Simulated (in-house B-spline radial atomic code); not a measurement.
Inner levels of roentgenium as electrons are removed. A shift is the extra binding of the orbital against the neutral atom ([Rn] 5f14 6d10 7s1). The density at the nucleus is averaged over the nuclear charge. Computed with a B-spline radial code for spherical atoms: Dirac-Hartree-Fock, jj configuration that fills j = l - 1/2 first, finite nuclei.

For ions that NIST doesn't list, the configuration is carried over from the isoelectronic series.

A number in brackets counts the electrons of a j subshell.

```json
{"ion": "Rg87+", "configuration": "[Ar] 3d3/2(4) 3d5/2(2)", "shift of 1s1/2 (eV)": "7623.42", "shift of 2s1/2 (eV)": "7408.5", "shift of 2p3/2 (eV)": "7359.73", "radius of 1s1/2 (bohr)": "0.0099916", "radius of 2s1/2 (bohr)": "0.040816", "radius of 2p3/2 (bohr)": "0.044756", "Σ<r²> (bohr²)": "0.20265", "change of density at nucleus (bohr⁻³)": "-375009"}
{"ion": "Rg88+", "configuration": "[Ar] 3d3/2(4) 3d5/2(1)", "shift of 1s1/2 (eV)": "7907.98", "shift of 2s1/2 (eV)": "7685.25", "shift of 2p3/2 (eV)": "7630", "radius of 1s1/2 (bohr)": "0.0099916", "radius of 2s1/2 (bohr)": "0.0408", "radius of 2p3/2 (bohr)": "0.044719", "Σ<r²> (bohr²)": "0.18834", "change of density at nucleus (bohr⁻³)": "-364197"}
{"ion": "Rg89+", "configuration": "[Ar] 3d3/2(4)", "shift of 1s1/2 (eV)": "8194.97", "shift of 2s1/2 (eV)": "7964.17", "shift of 2p3/2 (eV)": "7902.33", "radius of 1s1/2 (bohr)": "0.0099917", "radius of 2s1/2 (bohr)": "0.040784", "radius of 2p3/2 (bohr)": "0.044682", "Σ<r²> (bohr²)": "0.17431", "change of density at nucleus (bohr⁻³)": "-353247"}
{"ion": "Rg90+", "configuration": "[Ar] 3d3/2(3)", "shift of 1s1/2 (eV)": "8505.35", "shift of 2s1/2 (eV)": "8261.75", "shift of 2p3/2 (eV)": "8198.53", "radius of 1s1/2 (bohr)": "0.0099917", "radius of 2s1/2 (bohr)": "0.040763", "radius of 2p3/2 (bohr)": "0.044644", "Σ<r²> (bohr²)": "0.16165", "change of density at nucleus (bohr⁻³)": "-340294"}
{"ion": "Rg91+", "configuration": "[Ar] 3d3/2(2)", "shift of 1s1/2 (eV)": "8818.54", "shift of 2s1/2 (eV)": "8561.73", "shift of 2p3/2 (eV)": "8497.13", "radius of 1s1/2 (bohr)": "0.0099917", "radius of 2s1/2 (bohr)": "0.040742", "radius of 2p3/2 (bohr)": "0.044606", "Σ<r²> (bohr²)": "0.14924", "change of density at nucleus (bohr⁻³)": "-327170"}
{"ion": "Rg92+", "configuration": "[Ar] 3d3/2(1)", "shift of 1s1/2 (eV)": "9134.56", "shift of 2s1/2 (eV)": "8864.12", "shift of 2p3/2 (eV)": "8798.11", "radius of 1s1/2 (bohr)": "0.0099918", "radius of 2s1/2 (bohr)": "0.040721", "radius of 2p3/2 (bohr)": "0.044567", "Σ<r²> (bohr²)": "0.13706", "change of density at nucleus (bohr⁻³)": "-313876"}
{"ion": "Rg93+", "configuration": "[Ne] 3s2 3p6", "shift of 1s1/2 (eV)": "9453.41", "shift of 2s1/2 (eV)": "9168.92", "shift of 2p3/2 (eV)": "9101.49", "radius of 1s1/2 (bohr)": "0.0099918", "radius of 2s1/2 (bohr)": "0.040699", "radius of 2p3/2 (bohr)": "0.044527", "Σ<r²> (bohr²)": "0.12512", "change of density at nucleus (bohr⁻³)": "-300408"}
{"ion": "Rg94+", "configuration": "[Ne] 3s2 3p1/2(2) 3p3/2(3)", "shift of 1s1/2 (eV)": "9770.83", "shift of 2s1/2 (eV)": "9444.05", "shift of 2p3/2 (eV)": "9367.77", "radius of 1s1/2 (bohr)": "0.009991", "radius of 2s1/2 (bohr)": "0.040677", "radius of 2p3/2 (bohr)": "0.044523", "Σ<r²> (bohr²)": "0.10906", "change of density at nucleus (bohr⁻³)": "-285041"}
{"ion": "Rg95+", "configuration": "[Ne] 3s2 3p1/2(2) 3p3/2(2)", "shift of 1s1/2 (eV)": "10090.4", "shift of 2s1/2 (eV)": "9720.78", "shift of 2p3/2 (eV)": "9635.58", "radius of 1s1/2 (bohr)": "0.0099902", "radius of 2s1/2 (bohr)": "0.040654", "radius of 2p3/2 (bohr)": "0.044488", "Σ<r²> (bohr²)": "0.093203", "change of density at nucleus (bohr⁻³)": "-269526"}
{"ion": "Rg96+", "configuration": "[Ne] 3s2 3p1/2(2) 3p3/2(1)", "shift of 1s1/2 (eV)": "10412.2", "shift of 2s1/2 (eV)": "9999.14", "shift of 2p3/2 (eV)": "9904.93", "radius of 1s1/2 (bohr)": "0.0099893", "radius of 2s1/2 (bohr)": "0.040632", "radius of 2p3/2 (bohr)": "0.044452", "Σ<r²> (bohr²)": "0.077549", "change of density at nucleus (bohr⁻³)": "-253865"}
{"ion": "Rg97+", "configuration": "[Ne] 3s2 3p1/2(2)", "shift of 1s1/2 (eV)": "10736.1", "shift of 2s1/2 (eV)": "10279.1", "shift of 2p3/2 (eV)": "10175.8", "radius of 1s1/2 (bohr)": "0.0099885", "radius of 2s1/2 (bohr)": "0.040609", "radius of 2p3/2 (bohr)": "0.044415", "Σ<r²> (bohr²)": "0.062096", "change of density at nucleus (bohr⁻³)": "-238055"}
{"ion": "Rg98+", "configuration": "[Ne] 3s2 3p1/2(1)", "shift of 1s1/2 (eV)": "11164.7", "shift of 2s1/2 (eV)": "10611.2", "shift of 2p3/2 (eV)": "10500", "radius of 1s1/2 (bohr)": "0.0099861", "radius of 2s1/2 (bohr)": "0.040566", "radius of 2p3/2 (bohr)": "0.044353", "Σ<r²> (bohr²)": "0.051294", "change of density at nucleus (bohr⁻³)": "-348524"}
{"ion": "Rg99+", "configuration": "[Ne] 3s2", "shift of 1s1/2 (eV)": "11596.7", "shift of 2s1/2 (eV)": "10945.4", "shift of 2p3/2 (eV)": "10826.2", "radius of 1s1/2 (bohr)": "0.0099836", "radius of 2s1/2 (bohr)": "0.040523", "radius of 2p3/2 (bohr)": "0.044291", "Σ<r²> (bohr²)": "0.040649", "change of density at nucleus (bohr⁻³)": "-461182"}
{"ion": "Rg100+", "configuration": "[Ne] 3s1", "shift of 1s1/2 (eV)": "11968.9", "shift of 2s1/2 (eV)": "11242.2", "shift of 2p3/2 (eV)": "11127", "radius of 1s1/2 (bohr)": "0.0099828", "radius of 2s1/2 (bohr)": "0.040522", "radius of 2p3/2 (bohr)": "0.044241", "Σ<r²> (bohr²)": "0.028475", "change of density at nucleus (bohr⁻³)": "-1.03742e+06"}
{"ion": "Rg101+", "configuration": "[He] 2s2 2p6", "shift of 1s1/2 (eV)": "12343.3", "shift of 2s1/2 (eV)": "11540.4", "shift of 2p3/2 (eV)": "11429.3", "radius of 1s1/2 (bohr)": "0.0099818", "radius of 2s1/2 (bohr)": "0.0405", "radius of 2p3/2 (bohr)": "0.04419", "Σ<r²> (bohr²)": "0.016438", "change of density at nucleus (bohr⁻³)": "-1.62131e+06"}
```

Cost: 16 timed runs behind this took 0.12 to 2.2 s of wall time each (median 0.24 s), on one thread (processor not recorded).
